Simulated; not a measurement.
The numbers below are computed, except where a source is named.
All-electron atom: Ac11+ in [Xe] 4f14 5d10.

Code: a radial shooting solver on a logarithmic mesh with Libxc functionals. Model: Dirac Kohn-Sham, PBE, spin-unpolarised, spherical densities, point nucleus.

Energy parts (eV):
| part | energy |
|---|---|
| total | -700864.61 |
| kinetic | 845447.56 |
| electron-nucleus | -1785399.72 |
| Hartree | 251212.51 |
| exchange-correlation | -12124.95 |

Orbitals (lengths in bohr, moments of r in powers of bohr; <r^-3> diverges for s and p1/2; r(max) is where P^2 peaks; r(90%) holds 90 % of the orbital's charge):
| orbital | occ. | eigenvalue (eV) | <r^-3> | r(max) | r(90%) | <1/r> |
|---|---|---|---|---|---|---|
| 1s1/2 | 2 | -107046.9 | - | 0.008600 | 0.0264 | 116.1 |
| 2s1/2 | 2 | -19864.64 | - | 0.05100 | 0.0938 | 29.12 |
| 2p1/2 | 2 | -19135.37 | - | 0.03671 | 0.0815 | 29.01 |
| 2p3/2 | 4 | -15883.63 | 31330 | 0.04527 | 0.0945 | 21.93 |
| 3s1/2 | 2 | -5066.594 | - | 0.1437 | 0.228 | 10.62 |
| 3p1/2 | 2 | -4736.473 | - | 0.1334 | 0.220 | 10.52 |
| 3p3/2 | 4 | -3993.852 | 7661 | 0.1504 | 0.244 | 8.650 |
| 3d3/2 | 4 | -3466.617 | 1358 | 0.1160 | 0.219 | 8.552 |
| 3d5/2 | 6 | -3313.491 | 1065 | 0.1206 | 0.226 | 8.164 |
| 4s1/2 | 2 | -1372.258 | - | 0.3207 | 0.483 | 4.543 |
| 4p1/2 | 2 | -1225.248 | - | 0.3171 | 0.488 | 4.429 |
| 4p3/2 | 4 | -1034.837 | 1983 | 0.3506 | 0.538 | 3.787 |
| 4d3/2 | 4 | -799.3548 | 326.9 | 0.3392 | 0.550 | 3.603 |
| 4d5/2 | 6 | -764.0439 | 249.7 | 0.3489 | 0.565 | 3.467 |
| 4f5/2 | 6 | -455.5065 | 60.03 | 0.2997 | 0.585 | 3.185 |
| 4f7/2 | 8 | -446.5949 | 56.42 | 0.3040 | 0.593 | 3.134 |
| 5s1/2 | 2 | -409.9552 | - | 0.6735 | 1.00 | 1.994 |
| 5p1/2 | 2 | -354.3492 | - | 0.6958 | 1.06 | 1.883 |
| 5p3/2 | 4 | -310.7803 | 453.9 | 0.7666 | 1.16 | 1.654 |
| 5d3/2 | 4 | -228.6748 | 62.28 | 0.8348 | 1.32 | 1.448 |
| 5d5/2 | 6 | -222.0327 | 47.37 | 0.8576 | 1.35 | 1.402 |

The highest occupied level is 5d5/2 at -222.03 eV. For comparison, the ionisation energy in NIST's Atomic Spectra Database is 233 eV (theoretical). In exact Kohn-Sham theory the highest level is minus the ionisation energy, but local and semilocal functionals leave it too shallow, through self-interaction and a potential that decays too fast; potentials with the right tail come closer. The density falls to 0.001 e/bohr^3 at r = 2.22 bohr. Summed over all electrons, <r^2> = 20.72 bohr^2, which gives a Langevin (diamagnetic) susceptibility term of -16.4 x 10^-6 cm^3/mol.

Run time: the run behind this took 0.21 s (wall time) on one thread (processor not recorded).
